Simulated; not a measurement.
`C[O][In]([CH3])[SH]` + NH₃ → `C[O][In]([NH2])[SH]` + CH₄  (ligand exchange at the In–C bond)

Computed with an electronic-structure code on PBE0-D4/def2-TZVP structures; ΔE is electronic, products minus reactants. CCSD(T)/CBS adds triple-zeta CCSD(T) − MP2 to the extrapolated MP2 energy (def2 sets, frozen cores). This one scheme is used for every species. DFT in def2-TZVPP. B3LYP here is the variant with VWN-RPA as its local correlation; programs differ in this. def2 core potentials past Kr. For In outer-core shells are correlated without core-valence functions, which leaves a few kJ/mol of doubt a bond. Each species was taken in one conformer, which may not be the lowest.

| level | ΔE (kcal/mol) |
| --- | --- |
| CAM-B3LYP-D4 | -5.7 |
| B3LYP | -5.3 |

What does CCSD(T)/CBS give? (An estimate is asked.)

Computed: -5.4 kcal/mol. The listed levels differ from it by -0.3, 0.1 kcal/mol.

Largest T1 diagnostic among the species: 0.015.

Leaving LDA and LC-ωPBE aside and taking each functional with its dispersion term where it has one, the values, not all of them listed here, spread over 1.4 kcal/mol, from BLYP-D4 to HSE06-D4. In def2-TZVPP, CCSD(T) changes the Hartree–Fock value by +1.4 kcal/mol (the triples alone add −0.1 kcal/mol) and MP2 changes it by +1.4 kcal/mol.

CCSD(T)/CBS has its own doubt, a few kJ/mol and more with outer-core shells, so smaller differences from it don't rank the levels.

Wall-clock times of runs on species here (4 to 12 atoms): BLYP-D4/def2-TZVPP single point (4 runs), 0.25 to 6 s each on 2 to 4 threads, plus one NVIDIA H100 GPU for one of the runs; PBE0-D4/def2-TZVP vibrational analysis (4 runs), 1.7 s to 6.7 min each on 2 to 4 threads, plus one NVIDIA H100 GPU for one of the runs. The processor was AMD EPYC 7R13 (where recorded). Some hosts and some GPUs were shared, and the program was a development build.
